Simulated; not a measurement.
Reactions of CH$_{8}$GeO$_{3}$Si, SMILES `C[SiH](O)[O][GeH2][OH]`.

Calculated with an electronic-structure code (gas phase, PBE0-D4/def2-TZVP geometries, no zero-point term in ΔE). CCSD(T)/CBS adds triple-zeta CCSD(T) − MP2 to the extrapolated MP2 energy (def2 sets, frozen cores). This one scheme is used for every species. DFT in def2-TZVPP. B3LYP here is the variant with VWN-RPA as its local correlation; programs differ in this. For Ga, Ge outer-core shells are correlated without core-valence functions, which leaves a few kJ/mol of doubt a bond. Scalar relativity is left out up to krypton. One conformer a species, not always the lowest.

| reaction | CCSD(T)/CBS(def2) (kcal/mol) |
| --- | --- |
| `C[SiH](O)[O][GeH2][OH]` + `CCl` → `[OH][GeH2][CH2]Cl` + `C[SiH](O)O` | 17.9 |
| `C[SiH](O)[O][GeH2][OH]` + H₂ → `[OH][GeH3]` + `C[SiH](O)O` | 11.3 |
| `C[SiH](O)[O][GeH2][OH]` + `O[SiH](O)O` → `C[SiH](O)O[SiH](O)O` + `[OH][GeH2][OH]` | 0.2 |
| `C[SiH](O)[O][GeH2][OH]` + `[CH3][GaH2]` → `C[SiH](O)[GaH2]` + `C[O][GeH2][OH]` | ? |
| `C[SiH](O)[O][GeH2][OH]` + `O[Si@H](Cl)[Si@@H](O)F` → `[OH][GeH2][SiH](O)Cl` + `C[Si@H](O)O[Si@@H](O)F` | ? |
| `C[SiH](O)[O][GeH2][OH]` + `[OH][GeH3]` → `C[SiH](O)[GeH2][OH]` + `[OH][GeH2][OH]` | ? |
| `C[SiH](O)[O][GeH2][OH]` + `NCF` → `[OH][GeH2][NH]CF` + `C[SiH](O)O` | 9.8 |
| `C[SiH](O)[O][GeH2][OH]` + `O[SiH2]O` → `C[SiH](O)O[SiH2]O` + `[OH][GeH2][OH]` | 1.3 |
| `C[SiH](O)[O][GeH2][OH]` + `O[SiH](O)O` → `[OH][GeH2][O][SiH](O)O` + `C[SiH](O)O` | -0.6 |
| `C[SiH](O)[O][GeH2][OH]` + `O[SiH3]` → `[OH][GeH2][OH]` + `C[SiH](O)O[SiH3]` | 1.1 |

Q: Fill in the missing values. (An estimate is asked.)

A: Computed: `C[SiH](O)[O][GeH2][OH]` + `[CH3][GaH2]` → `C[SiH](O)[GaH2]` + `C[O][GeH2][OH]`: +56.1 kcal/mol; `C[SiH](O)[O][GeH2][OH]` + `O[Si@H](Cl)[Si@@H](O)F` → `[OH][GeH2][SiH](O)Cl` + `C[Si@H](O)O[Si@@H](O)F`: -26.7 kcal/mol; `C[SiH](O)[O][GeH2][OH]` + `[OH][GeH3]` → `C[SiH](O)[GeH2][OH]` + `[OH][GeH2][OH]`: +32.5 kcal/mol.

Largest T1 diagnostic: 0.012, for `C[SiH](O)[GaH2]`.

Wall times of runs on species here (2 to 15 atoms): PBE0-D4/def2-TZVPP single point (23 runs), 0.05 to 10 s each on 2 to 4 threads, plus one NVIDIA H100 GPU for 7 of the runs; PBE0-D4/def2-TZVP vibrational analysis (16 runs), 0.15 s to 4.6 min each on 2 to 4 threads. They ran on various AMD EPYC, Arm Neoverse and Intel Xeon processors (where recorded). Some hosts and some GPUs were shared with other jobs. The program was a development build.
